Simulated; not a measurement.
Reactions of C$_{2}$H$_{8}$AlB (`CB[CH2][AlH2]`).

Computed with an electronic-structure code on PBE0-D4/def2-TZVP structures; ΔE is electronic, products minus reactants. CCSD(T)/CBS adds triple-zeta CCSD(T) − MP2 to the extrapolated MP2 energy (def2 sets, frozen cores). This one scheme is used for every species. DFT in def2-TZVPP. B3LYP here is the variant with VWN-RPA as its local correlation; programs differ in this. One conformer a species, not always the lowest.

```csv
reaction,B3LYP-D4 (kcal/mol),HF/CBS(def2) (kcal/mol),PBE0-D4 (kcal/mol),B2PLYP (kcal/mol),CCSD(T)/CBS(def2) (kcal/mol)
`CB[CH2][AlH2]` + `C[SiH](F)C#N` → `CB[SiH](C)F` + `N#C[CH2][AlH2]`,24.8,25.7,23.5,26.4,27.1
`CB[CH2][AlH2]` + `FB[SiH3]` → `F[B]([AlH2])[SiH3]` + `CBC`,16.1,16.0,15.6,17.1,17.2
`CB[CH2][AlH2]` + `N[SiH2]N` → `N[SiH2]N[CH2][AlH2]` + `BC`,33.0,31.2,34.7,34.0,34.7
`CB[CH2][AlH2]` + `BOCC` → `BOCCC` + `B[CH2][AlH2]`,11.9,10.4,12.1,11.6,11.1
`CB[CH2][AlH2]` + `CC(C)BO` → `CBC(C)C` + `OB[CH2][AlH2]`,2.0,1.2,2.1,2.2,2.3
`CB[CH2][AlH2]` + `NBN` → `CBNBN` + `[CH3][AlH2]`,-21.3,-23.0,-19.9,-21.6,-20.9
`CB[CH2][AlH2]` + `C=CN[SiH3]` → `C=CN[SiH2][AlH2]` + `CBC`,-4.3,2.2,-9.1,-2.9,-4.2
`CB[CH2][AlH2]` + `BS` → `B[S][AlH2]` + `CBC`,-17.0,-20.8,-17.0,-17.5,-17.6
`CB[CH2][AlH2]` + H–F → `F[CH2][AlH2]` + `BC`,35.7,30.3,39.2,36.3,40.0
`CB[CH2][AlH2]` + `OBCO` → `OB[CH2][AlH2]` + `CBCO`,2.9,1.8,2.9,2.8,3.2
```

Largest T1 diagnostic: 0.016, for `C=CN[SiH2][AlH2]`.

Wall times of runs on species here (2 to 16 atoms): PBE0-D4/def2-TZVPP single point (27 runs), 0.15 to 16 s each on 2 to 4 threads; PBE0-D4/def2-TZVP vibrational analysis (23 runs), 1.2 s to 4.8 min each on 2 to 4 threads, plus one NVIDIA H100 GPU for 2 of the runs. They ran on various AMD EPYC, Arm Neoverse and Intel Xeon processors (where recorded). Some hosts and some GPUs were shared, and the program was a development build.
